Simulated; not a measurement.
Task: Coherent X-ray form factor from a spherical all-electron density. Method: scalar-relativistic Kohn-Sham, BLYP, spin-polarised, spherical densities, finite nucleus; Fermi nuclear charge, rms radius of each element as measured or else 0.836 A^(1/3) + 0.57 fm; computed with a radial shooting solver on a logarithmic mesh with Libxc functionals.

| sin(theta)/lambda (1/angstrom) | f0 (electrons) |
|---|---|
| 0.05 | 66.846 |
| 0.1 | 66.387 |
| 0.15 | 65.637 |
| 0.2 | 64.614 |
| 0.25 | 63.344 |
| 0.3 | 61.859 |
| 0.4 | 58.379 |
| 0.5 | 54.460 |
| 0.6 | 50.371 |
| 0.8 | 42.492 |
| 1 | 35.715 |
| 1.25 | 29.018 |
| 1.5 | 23.975 |
| 2 | 17.550 |

The species is in the configuration that NIST lists as its ground one. Which atom or ion scatters so?

Result: The uranium ion U25+, [Kr] 4d10 4f14 5s2 5p5. Extrapolating in s^2 from the first two rows gives f0(0) = 67.0, near the electron count 67; among species with that count, the fall with angle is slower the higher Z, and the table is that of Z = 92.

Cost: the run behind this took 0.27 s of wall time on one thread (processor not recorded).
